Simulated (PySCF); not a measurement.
The aim was a calculation of Cl2Mg, charge -1, doublet, at a GFN2-xTB geometry (such geometries of metal compounds can be far from the true shape) (a state made from the parent by changing its charge; the spin is typed, not shown lowest) with WB97X/6-31G** (PySCF).

Here is a job for PySCF.
```python
from pyscf import gto, scf, dft

mol = gto.Mole()
mol.atom = '''
Mg    0.00000000    0.00000000    0.00000000
Cl    0.00000000    0.00000000    2.32022441
Cl   -0,00000000   -0.00000000   -2.32022441
'''
mol.basis = '6-31g**'
mol.charge = -1
mol.spin = 1
mol.verbose = 5
mol.build()

mf = dft.UKS(mol)
mf.xc = 'wb97x'
mf.kernel()
```

It wrote (shortened):

```
                                1.14427           0.323572
                                0.420377          0.743507
[INPUT] 1    0    [1    /1   ]  0.142657             1
[INPUT] 2    0    [1    /1   ]  0.75                 1
[INPUT] Mg
[INPUT] 0    0    [6    /1   ]  11722.8           0.0019778
                                1759.93           0.015114
                                400.846           0.073911
                                112.807           0.249191
                                35.9997           0.487928
                                12.1828           0.319662
[INPUT] 0    0    [6    /1   ]  189.18            -0.0032372
                                45.2119           -0.041008
                                14.3563           -0.1126
                                5.13886           0.148633
                                1.90652           0.616497
                                0.705887          0.364829
[INPUT] 0    0    [3    /1   ]  0.92934           -0.21229
                                0.269035          -0.107985
                                0.117379          1.17584
[INPUT] 0    0    [1    /1   ]  0.0421061            1
[INPUT] 1    0    [6    /1   ]  189.18            0.0049281
                                45.2119           0.034989
                                14.3563           0.140725
                                5.13886           0.333642
                                1.90652           0.44494
                                0.705887          0.269254
[INPUT] 1    0    [3    /1   ]  0.92934           -0.022419
                                0.269035          0.19227
                                0.117379          0.846181
[INPUT] 1    0    [1    /1   ]  0.0421061            1
[INPUT] 2    0    [1    /1   ]  0.175                1

WARN: Atoms [0 2] have the same coordinates

WARN: Atoms [2 0] have the same coordinates

Traceback (most recent call last):
  File "input.py", line 13, in <module>
  File "site-packages/pyscf/gto/mole.py", line 2624, in build
  File "site-packages/pyscf/gto/mole.py", line 2854, in dump_input
  File "site-packages/pyscf/gto/mole.py", line 2440, in enuc
  File "site-packages/pyscf/gto/mole.py", line 1545, in classical_coulomb_energy
RuntimeError: Ill geometry
```

Find the mistake and give the fix.

A coordinate of atom 3 has a decimal comma. The program stops before any SCF cycle: `RuntimeError: Ill geometry`. Mend: use a decimal point.
```diff
-Cl   -0,00000000   -0.00000000   -2.32022441
+    Cl   -0.00000000   -0.00000000   -2.32022441
 '''
```
The mended run converges to -1120.57630 Eh.
